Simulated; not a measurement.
Task: Mt, 109 electrons, occupied as [Rn] 5f14 6d7 7s2 (a chosen configuration; the ground configuration is not known). Calculated with a radial shooting solver on a logarithmic mesh with Libxc functionals: Dirac Kohn-Sham, PBE, spin-unpolarised, spherical densities, point nucleus; open shells fill j = l - 1/2 first. Some entries of the table are withheld. Estimate them.

| orbital | occ. | eigenvalue (eV) | <r^2> (bohr^2) | <r> (bohr) |
|---|---|---|---|---|
| 1s1/2 | 2 | -178935.5 | 0.0001531 | 0.01026 |
| 2s1/2 | 2 | -35874.96 | 0.002190 | 0.04220 |
| 2p1/2 | 2 | -34716.53 | 0.001438 | 0.03314 |
| 2p3/2 | 4 | -25379.09 | 0.002592 | 0.04605 |
| 3s1/2 | 2 | -9524.817 | 0.01444 | 0.1116 |
| 3p1/2 | 2 | -9011.347 | 0.01274 | 0.1037 |
| 3p3/2 | 4 | -6766.640 | 0.01874 | 0.1268 |
| 3d3/2 | 4 | -6036.025 | 0.01375 | (1) |
| 3d5/2 | 6 | -5641.455 | 0.01528 | (2) |
| 4s1/2 | 2 | -2671.232 | 0.06519 | 0.2399 |
| 4p1/2 | 2 | -2431.691 | 0.06379 | 0.2362 |
| 4p3/2 | 4 | -1799.396 | 0.08825 | 0.2786 |
| 4d3/2 | 4 | -1447.178 | 0.08423 | 0.2704 |
| 4d5/2 | 6 | -1342.704 | 0.09126 | 0.2818 |
| 4f5/2 | 6 | -879.6398 | 0.07907 | 0.2616 |
| 4f7/2 | 8 | -849.2713 | 0.08219 | 0.2669 |
| 5s1/2 | 2 | -668.2682 | 0.2556 | 0.4778 |
| 5p1/2 | 2 | -565.0769 | 0.2680 | 0.4882 |
| 5p3/2 | 4 | -388.5284 | 0.3689 | 0.5732 |
| 5d3/2 | 4 | (3) | 0.4234 | 0.6110 |
| 5d5/2 | 6 | (4) | 0.4605 | 0.6373 |
| 6s1/2 | 2 | -111.6179 | 1.113 | 0.9990 |
| 6p1/2 | 2 | -76.7907 | 1.310 | 1.081 |
| 5f5/2 | 6 | -51.3417 | 0.6922 | 0.7684 |
| 5f7/2 | 8 | -46.4367 | 0.7289 | 0.7881 |
| 6p3/2 | 4 | -43.2495 | 1.991 | 1.331 |
| 7s1/2 | 2 | -8.0921 | 8.255 | 2.694 |
| 6d3/2 | 4 | -6.9958 | 4.269 | 1.901 |
| 6d5/2 | 3 | -4.8286 | 5.238 | 2.093 |

Result: 
(1) 3d3/2 <r> (bohr): 0.1082
(2) 3d5/2 <r> (bohr): 0.1145
(3) 5d3/2 eigenvalue (eV): -244.0458
(4) 5d5/2 eigenvalue (eV): -218.8223

Time and hardware: the calculation behind this needed 0.26 s of wall time on one thread (processor not recorded).
